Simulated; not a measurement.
Values are calculated unless marked as measured or tabulated.
Neutral thulium, 69 electrons, occupied as [Xe] 4f13 7s2 (not the ground configuration).

Level of theory: scalar-relativistic Kohn-Sham, PBE, spin-polarised, spherical densities, point nucleus; open shells are filled with parallel spins first (spin-orbit coupling, left out, can overturn this in heavy ions) (a radial shooting solver on a logarithmic mesh with Libxc functionals).

Energy parts (hartree):
part                       energy
total                 -13567.1221
kinetic                14748.6534
electron-nucleus      -33332.0045
Hartree                 5301.2402
exchange-correlation    -285.0111

Orbitals (lengths in bohr, moments of r in powers of bohr; r(90%) holds 90 % of the orbital's charge):
| orbital | occ. | eigenvalue (hartree) | <r^2> | r(90%) |
|---|---|---|---|---|
| 1s up | 1 | -2179.184 | 0.0005483 | 0.0363 |
| 1s down | 1 | -2179.184 | 0.0005483 | 0.0363 |
| 2s up | 1 | -367.8625 | 0.008513 | 0.131 |
| 2s down | 1 | -367.8620 | 0.008513 | 0.131 |
| 2p up | 3 | -324.7961 | 0.006945 | 0.123 |
| 2p down | 3 | -324.7958 | 0.006945 | 0.123 |
| 3s up | 1 | -82.87107 | 0.05579 | 0.324 |
| 3s down | 1 | -82.85493 | 0.05578 | 0.324 |
| 3p up | 3 | -69.83255 | 0.05626 | 0.329 |
| 3p down | 3 | -69.81641 | 0.05624 | 0.329 |
| 3d up | 5 | -53.74607 | 0.04687 | 0.311 |
| 3d down | 5 | -53.73378 | 0.04685 | 0.311 |
| 4s up | 1 | -16.53601 | 0.2798 | 0.715 |
| 4s down | 1 | -16.50262 | 0.2799 | 0.715 |
| 4p up | 3 | -12.25283 | 0.3178 | 0.769 |
| 4p down | 3 | -12.22001 | 0.3179 | 0.769 |
| 4d up | 5 | -6.56800 | 0.3796 | 0.860 |
| 4d down | 5 | -6.53576 | 0.3799 | 0.860 |
| 5s up | 1 | -2.22155 | 1.701 | 1.78 |
| 5s down | 1 | -2.20611 | 1.708 | 1.78 |
| 5p up | 3 | -1.24479 | 2.438 | 2.16 |
| 5p down | 3 | -1.23392 | 2.453 | 2.17 |
| 4f up | 7 | -0.37426 | 0.8708 | 1.40 |
| 4f down | 6 | -0.34614 | 0.8964 | 1.42 |
| 7s up | 1 | -0.07297 | 73.87 | 11.4 |
| 7s down | 1 | -0.07267 | 74.31 | 11.5 |

The highest occupied level is 7s down at -1.977 eV. Spin moment in Bohr magnetons: 1. The density falls to 0.001 e/bohr^3 at r = 3.44 bohr.

Cost: the run behind this took 0.72 s of wall time on one thread (processor not recorded).
